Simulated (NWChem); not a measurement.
```
                        SMILES   formula       geometry optimised at
-  ---------------------------  --------  --------------------------
A                ClC(=C=CCl)Cl    C3HCl3         PBE-D3(BJ)/def2-SVP
B                      CC(C)Cl    C3H7Cl               PBE0/def2-SVP
C                  FC[SiH](F)F   CH3F3Si  B3LYP/6-31G* (spherical d)
D  [CH3][Ge]([Cl])([CH3])[CH3]  C3H9ClGe               PBE0/def2-SVP
```

Problem. Rank by dipole moment, lowest first, as NWChem gives it at Hartree-Fock/def2-SVP. Flexible species stand in one conformer each, which need not be the lowest.

Solution. A (1.39 D), B (2.28 D), D (2.93 D), C (3.47 D)
